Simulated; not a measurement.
Values are calculated unless marked as measured or tabulated.
Correlation energies from several functionals, in hartree. Species: B4+ 1s1; Hs2+ [Rn] 5f14 6d5 7s1; N [He] 2s2 2p3; Cd+ [Kr] 4d10 5s1; Rb4+ [Ar] 3d10 4s2 4p3. Level of theory: non-relativistic Kohn-Sham, LDA (Slater exchange, Perdew-Wang correlation), spin-polarised, spherical densities, point nucleus (a radial shooting solver on a logarithmic mesh with Libxc functionals). Every spin shell is full or empty, so the densities are truly spherical. Functionals are evaluated on that one density, not self-consistently.

| functional | B4+ | Hs2+ | N | Cd+ | Rb4+ |
|---|---|---|---|---|---|
| PW92 | -0.040465 | -11.559 | -0.42562 | -4.5067 | -3.1304 |
| PZ | -0.040669 | -11.570 | -0.42004 | -4.5042 | -3.1244 |
| Chachiyo | -0.040041 | -11.443 | -0.41197 | -4.4466 | -3.0850 |
| PBE | -0.0061984 | -6.9911 | -0.17791 | -2.5083 | -1.6456 |
| LYP | 0 | -5.8894 | -0.19225 | -2.3929 | -1.6391 |
| P86 | 0.0041590 | -7.8095 | -0.19512 | -2.8390 | -1.8765 |
| PW91 | -0.0083089 | -7.4752 | -0.19622 | -2.7103 | -1.7953 |
| revTPSS | 0 | -7.0258 | -0.19114 | -2.5387 | -1.6711 |
| SCAN | 0 | -7.0493 | -0.18028 | -2.5063 | -1.6511 |
| r2SCAN | 0 | -7.0485 | -0.18133 | -2.5202 | -1.6652 |

Run times: 5 timed runs behind this took 0.09 to 0.49 s of wall time each (median 0.25 s), on one thread (processor not recorded).
